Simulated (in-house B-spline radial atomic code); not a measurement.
# Binding energies in Bk

NIST's tabulated ground configuration is [Rn] 5f9 7s2; each binding energy is the energy of the ion with one electron taken from that subshell, relaxed, less that of the parent. All numbers are computed (Dirac-Kohn-Sham PBE, spherical fractional occupations; Fermi nucleus of rms radius 5.81532 fm) with an all-electron radial atomic-structure program (B-spline basis), not measured. Energies include first-order Breit, QED and recoil terms.

| subshell | X-ray name | binding energy (eV) | -ε (eV) | relaxation (eV) |
| --- | --- | --- | --- | --- |
| 1s | K | 131751 | 131698.8 | -843.5 |
| 2s | L1 | 25139.9 | 25104.0 | -160.4 |
| 2p1/2 | L2 | 24375.1 | 24284.4 | -213.7 |
| 2p3/2 | L3 | 19380.3 | 19288.3 | -158.6 |
| 3s | M1 | 6462.1 | 6442.8 | -46.4 |
| 3p1/2 | M2 | 6086 | 6061.3 | -51.1 |
| 3p3/2 | M3 | 4922.7 | 4894.2 | -42.2 |
| 3d3/2 | M4 | 4331.4 | 4289.1 | -52.1 |
| 3d5/2 | M5 | 4102.3 | 4059.7 | -49.2 |
| 4s | N1 | 1702.7 | 1690.5 | -19.1 |
| 4p1/2 | N2 | 1527.1 | 1514.2 | -19.3 |
| 4p3/2 | N3 | 1215.9 | 1201.9 | -16.9 |
| 4d3/2 | N4 | 937.2 | 921.6 | -17.2 |
| 4d5/2 | N5 | 881 | 865.3 | -16.6 |
| 4f5/2 | N6 | 513.9 | 496.1 | -17.7 |
| 4f7/2 | N7 | 498.6 | 480.8 | -17.4 |
| 5s | O1 | 389.8 | 382.7 | -8.8 |
| 5p1/2 | O2 | 318.4 | 311.3 | -8.5 |
| 5p3/2 | O3 | 240 | 232.8 | -7.7 |
| 5d3/2 | O4 | 134.9 | 127.8 | -7.2 |
| 5d5/2 | O5 | 123.2 | 116.2 | -7.1 |
| 6s | P1 | 59.16 | 53.98 | -5.49 |
| 6p1/2 | P2 | 38.05 | 33.08 | -5.19 |
| 6p3/2 | P3 | 25.66 | 20.99 | -4.72 |
| 5f | - | 9.26 | 3.48 | -5.65 |
| 7s | - | 6.51 | 3.95 | -2.59 |

Relaxation = -ε minus the binding energy without Breit, QED and recoil terms. With a density functional, K lines can miss by some tenths of a per cent, more in light atoms. For a density functional the relaxation so defined is negative, because -ε of a Kohn-Sham level is smaller than the binding energy.

Emission lines follow as differences of binding energies, with λ = 12398.42 eV·Å / E:

| line | holes | energy (eV) | wavelength (Å) |
| --- | --- | --- | --- |
| K-L3 | 1s → 2p3/2 | 112370.4 | 0.11034 |
| K-L2 | 1s → 2p1/2 | 107375.6 | 0.11547 |
| K-M3 | 1s → 3p3/2 | 126828.0 | 0.097758 |
| L3-M5 | 2p3/2 → 3d5/2 | 15278.0 | 0.81152 |
| L2-M4 | 2p1/2 → 3d3/2 | 20043.7 | 0.61857 |
| L1-M3 | 2s → 3p3/2 | 20217.2 | 0.61326 |
| L3-M1 | 2p3/2 → 3s | 12918.2 | 0.95976 |
| L2-N4 | 2p1/2 → 4d3/2 | 23437.9 | 0.52899 |
| M5-N7 | 3d5/2 → 4f7/2 | 3603.7 | 3.4405 |
| M4-N6 | 3d3/2 → 4f5/2 | 3817.5 | 3.2478 |

Task: What screening constant σ does Moseley's law, E = (3/4)·13.6057 eV·(Z - σ)², need for K-L3?

Result: σ = -7.94.

Moseley's non-relativistic formula needs a falling, then negative, screening constant for heavy elements, because relativity binds the 1s electron more strongly than the formula allows.

Task: What does it cost to remove both a 2s and a 2p3/2 electron?

Result: 44840 eV, which is 320.3 eV more than the two single binding energies together.

Task: What does it cost to remove both a 4p3/2 and a 4d3/2 electron?

Result: 2189.2 eV, which is 36.11 eV more than the two single binding energies together.

Task: What does it cost to remove both a 4p1/2 and a 5f electron?

Result: 1551 eV, which is 14.66 eV more than the two single binding energies together.

Cost: 40 timed runs behind this took 1.6 to 2.4 s of wall time each (median 1.7 s), on one thread (processor not recorded).
